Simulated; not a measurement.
One change: `[SiH3]CC[AsH2]` becomes `[SiH3]CC[SiH3]`.

PBE0-D4/def2-TZVP geometries, multiplicity 1. Each molecule was computed in one conformer, which needn't be the lowest.

Scalar relativity is left out up to krypton.

```
                                        property  `[SiH3]CC[AsH2]`
         HOMO–LUMO gap (ωB97M-V/def2-TZVPP) / eV             11.03
           LUMO energy (ωB97M-V/def2-TZVPP) / eV              1.85
              LUMO energy (PBE0/def2-TZVPP) / eV              0.20
size of the dipole moment (B3LYP/def2-TZVPP) / D              0.32
             LUMO energy (B3LYP/def2-TZVPP) / eV             -0.04
           HOMO–LUMO gap (B3LYP/def2-TZVPP) / eV              6.82
```

Q: Give the same properties after the change, and the shifts. (An estimate is asked.)

A: The calculation gave: 
```csv
property,`[SiH3]CC[SiH3]`,shift
HOMO–LUMO gap (ωB97M-V/def2-TZVPP) / eV,12.10,1.07
LUMO energy (ωB97M-V/def2-TZVPP) / eV,1.90,0.05
LUMO energy (PBE0/def2-TZVPP) / eV,0.38,0.18
size of the dipole moment (B3LYP/def2-TZVPP) / D,0.01,-0.31
LUMO energy (B3LYP/def2-TZVPP) / eV,0.14,0.18
HOMO–LUMO gap (B3LYP/def2-TZVPP) / eV,7.96,1.14
```

With PBE0 the HOMO falls by 0.95 eV and the LUMO rises by 0.18 eV, so the gap widens by about 1.13 eV. PBE moves the HOMO by -0.83 eV and ωB97M-V by -1.01 eV.

B3LYP here is the variant with VWN-RPA as its local correlation; programs differ in this.

Positive LUMOs are unbound, so they and the gaps depend on the basis.

Wall times of runs on species here (13 to 14 atoms): PBE0-D4/def2-TZVPP single point (2 runs), 2.9 to 4.2 s each; wB97M-V/def2-TZVPP single point (2 runs), 9.5 to 17 s each; PBE0-D4/def2-TZVP relaxation (2 runs), 17 to 37 s each. They ran on 4 threads of AMD EPYC 7B13 or Arm Neoverse V1. The hosts were shared with other jobs. The program was a development build.
